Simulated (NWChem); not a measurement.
# InH2SClF2; SMILES of its parts S.[F][In]([F])[Cl]

```xyz
7

In     0.3421     0.1767    -0.0709
F      1.4932    -0.5178     1.3603
F      0.8614    -0.5082    -1.8366
Cl    -0.8441     2.1574     0.1695
S     -1.1017    -2.1110     0.2044
H     -0.4407    -2.4408    -0.9339
H     -0.0582    -2.4513     1.0024
```
Atoms are numbered in this order, from 1.

Level: PBE0/def2-SVP with def2 effective core potentials on In (NWChem), optimised geometry, unscaled harmonic frequencies. def2 effective core potentials on In; no spin-orbit coupling.

| frequency (cm⁻¹) | IR intensity (km/mol) |
|---|---|
| 24 | 0.2 |
| 58 | 1.6 |
| 100 | 8.2 |
| 125 | 47.6 |
| 147 | 64.9 |
| 196 | 13.9 |
| 222 | 30.8 |
| 380 | 44.5 |
| 456 | 58.2 |
| 486 | 4.6 |
| 596 | 41.8 |
| 613 | 60.2 |
| 1192 | 0.3 |
| 2671 | 24.9 |
| 2692 | 29.7 |

```
Property                                                                           Result
-----------------------------------------------------------------------  ----------------
zero-point energy                                                           14.2 kcal/mol
thermal correction to the enthalpy at 298.15 K (with zero-point energy)     20.4 kcal/mol
heat capacity Cv                                                         25.7 cal/(mol K)
entropy at 298.15 K and 1 atm (symmetry number 1)                        98.8 cal/(mol K)
```

Rigid rotor and harmonic oscillator; modes under 100 cm⁻¹ make the entropy uncertain.
